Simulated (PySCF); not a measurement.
Adding and removing an electron: AtF

PBE0; PySCF, scalar-relativistic core potentials, basis sets At cc-pVDZ-PP with ECP60, F cc-pVDZ. Neutral (UKS): singlet (closed shell), Re = 2.043 Å, ωe = 586 cm⁻¹, De = 2.45 eV, HOMO -7.63 eV, LUMO -3.58 eV.

AtF⁺ (UKS): doublet (π ↑), Re = 1.982 Å, ωe = 659 cm⁻¹. The energies at the minima are -362.19726 hartree for AtF and -361.82042 for AtF⁺.

Problem. Work out the adiabatic ionisation energy, without and with harmonic zero-point energies (1 hartree = 27.2114 eV, 1 eV = 8065.5 cm⁻¹), and the change of the bond length.

Solution. At PBE0: 0.37684 hartree = 10.254 eV between the minima; the zero-point term (659.0 − 586.0)/2 cm⁻¹ = +0.005 eV makes it 10.259 eV. Re changes by -6.1 pm against the neutral. Minus the HOMO energy is 7.63 eV, -2.62 eV from the value between the minima; self-interaction puts the Kohn–Sham level too high, less so with exact exchange. The electron leaves a π orbital, and the shorter bond of the ion fits an antibonding orbital, or a change in how ionic the bond is.

Spin–orbit coupling is left out, which matters for elements this heavy, above all for dissociation energies. States were picked by a PBE0 search and need not be the measured ground states.
